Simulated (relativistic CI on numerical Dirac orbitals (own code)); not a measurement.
Radial parameters of Cn⁹⁺

Calculated at this level of theory: Dirac-Coulomb-Breit CI, orbitals from a KLI potential per configuration, model QED (radiative potential, 1s self-energy scaled to tabulated hydrogen-like ionisation energies up to Z = 110 and extrapolated), unscaled Slater integrals (own radial code, finite nucleus).

Slater integrals F^k, G^k are unscaled and averaged over j, outside the closed core [Xe] 4f14 5d10 5f14 6s2; ζ comes from projecting the Hamiltonian with its Breit term on Σ l·s of the shell.

- 6p6 6d3: F^2(6d,6d) = 78005, F^4(6d,6d) = 53726, ζ(6d) = 14993 cm⁻¹; <r>(6d) = 1.39, <r^2>(6d) = 2.154 (bohr units).
- 6p6 6d2 7s: F^2(6d,6d) = 78091, F^4(6d,6d) = 53767, ζ(6d) = 15276, G^2(6d,7s) = 38028 cm⁻¹; <r>(6d) = 1.387, <r^2>(6d) = 2.145, <r>(7s) = 1.801, <r^2>(7s) = 3.577 (bohr units).
- 6p6 6d2 6f: F^2(6d,6d) = 78213, F^4(6d,6d) = 53854, ζ(6d) = 15430, F^2(6d,6f) = 55900, F^4(6d,6f) = 35782, G^1(6d,6f) = 58919, G^3(6d,6f) = 37604, G^5(6d,6f) = 27400, ζ(6f) = 1056.8 cm⁻¹; <r>(6d) = 1.384, <r^2>(6d) = 2.138, <r>(6f) = 1.942, <r^2>(6f) = 4.217 (bohr units).

Q: Give the Racah parameters of the d shell in 6p6 6d3.

A: B = F²/49 − 5F⁴/441 = 983 cm⁻¹ and C = 35F⁴/441 = 4264 cm⁻¹.

In this model ζ of a weakly bound d, f or g electron outside closed shells comes out too small, for d by up to a factor of two or three and at times with the wrong sign; that of an outer p electron is too small as well.

Averages of the first 10 configurations, taken without configuration mixing, which lowers the lowest level and can move excited configurations by several eV; other configurations of the list can lie among them:

```csv
Configuration,Parity,States,Average energy above the lowest level (eV)
6p6 6d3,even,120,9.5
6p6 6d2 7s,even,90,24.3
6p6 6d2 6f,odd,630,60.7
6p6 6d2 7p,odd,270,46.7
6p6 6d 7s 7p,odd,120,62.1
6p5 6d4,odd,1260,80.8
6p6 6d 6f 7s,odd,280,76.7
6p6 6d2 6g,even,810,98.5
6p6 6d2 7d,even,450,70.1
6p6 6d2 8s,even,90,73.4
```

The run behind this needed 4.6 s of wall time on one thread of Intel Xeon 6975P-C (Granite Rapids). The host was shared with other jobs, which can slow a run.
